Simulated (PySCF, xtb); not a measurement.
C2H9FOSi2, SMILES OCC[SiH2][SiH2]F.

GFN2-xTB (xtb) at its own geometry gives an orbital gap of 4.52 eV and a dipole moment of 4.14 D.

Geometry: B3LYP-D3(BJ)/def2-SVP. The structure was generated by enumeration, and PubChem lists no compound with its InChIKey, so it may never have been made. One conformer was computed; it need not be the lowest.

Q: What does PBE/def2-TZVP (PySCF) give? (Estimate from the structure and the level; the computed values follow.)

A: gap 5.62 eV (levels -6.51 and -0.88 eV), dipole 4.12 D.
